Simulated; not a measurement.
Reactions of AlH4NSe, SMILES `[NH2][AlH][SeH]`.

Computed with an electronic-structure code on PBE0-D4/def2-TZVP structures; ΔE is electronic, products minus reactants. CBS: MP2 limit from def2 TZ/QZ plus the TZ coupled-cluster correction, frozen cores. This one scheme is used for every species. Functionals use def2-TZVPP. def2 core potentials past Kr. For In, Se, Sn outer-core shells are correlated without core-valence functions, which leaves a few kJ/mol of doubt a bond. Scalar relativity is left out up to krypton. One conformer a species, not always the lowest.

| reaction | CCSD(T)/CBS(def2) (kcal/mol) |
| --- | --- |
| `[NH2][AlH][SeH]` + CH₃OH → `C[O][AlH][NH2]` + H₂Se | -1.9 |
| `[NH2][AlH][SeH]` + `[Cl][SnH2][Cl]` → `[Cl][SnH]([Cl])[SeH]` + `[NH2][AlH2]` | 9.7 |
| `[NH2][AlH][SeH]` + CH₃NH₂ → `C[NH][AlH][NH2]` + H₂Se | 9.2 |
| `[NH2][AlH][SeH]` + PH₃ → `P[SeH]` + `[NH2][AlH2]` | 26.1 |
| `[NH2][AlH][SeH]` + `O[SiH2][SiH3]` → `[NH2][AlH][O][SiH2][SiH3]` + H₂Se | ? |
| `[NH2][AlH][SeH]` + `O[SiH2][SiH3]` → `O[SiH]([SiH3])[SeH]` + `[NH2][AlH2]` | 11.2 |
| `[NH2][AlH][SeH]` + `OCOB[SiH3]` → `OCOB[SeH]` + `[NH2][AlH][SiH3]` | 7.2 |
| `[NH2][AlH][SeH]` + `OC(F)(F)[SiH3]` → `[AlH2][SeH]` + `N[SiH2]C(O)(F)F` | ? |
| `[NH2][AlH][SeH]` + `[F][In]([Cl])[N]([SiH3])[SiH3]` → `[NH2][AlH][N]([SiH3])[SiH3]` + `[F][In]([Cl])[SeH]` | -15.1 |
| `[NH2][AlH][SeH]` + `C=CC[SiH3]` → `C=[CH][AlH][NH2]` + `[SiH3]C[SeH]` | ? |

Task: Fill in the missing values. (An estimate is asked.)

Result: Computed: `[NH2][AlH][SeH]` + `O[SiH2][SiH3]` → `[NH2][AlH][O][SiH2][SiH3]` + H₂Se: -9.8 kcal/mol; `[NH2][AlH][SeH]` + `OC(F)(F)[SiH3]` → `[AlH2][SeH]` + `N[SiH2]C(O)(F)F`: +9.3 kcal/mol; `[NH2][AlH][SeH]` + `C=CC[SiH3]` → `C=[CH][AlH][NH2]` + `[SiH3]C[SeH]`: +31.9 kcal/mol.

Largest T1 diagnostic: 0.015, for `[F][In]([Cl])[N]([SiH3])[SiH3]`.

Wall-clock times of runs on species here (3 to 14 atoms): PBE0-D4/def2-TZVPP single point (26 runs), 0.56 to 6 s each on 2 to 4 threads, plus one NVIDIA H100 GPU for one of the runs; PBE0-D4/def2-TZVP vibrational analysis (19 runs), 4.5 s to 3.1 min each on 2 to 4 threads, plus one NVIDIA H100 GPU for one of the runs. They ran on various AMD EPYC, Arm Neoverse and Intel Xeon processors (where recorded). Some hosts and some GPUs were shared, and the program was a development build.
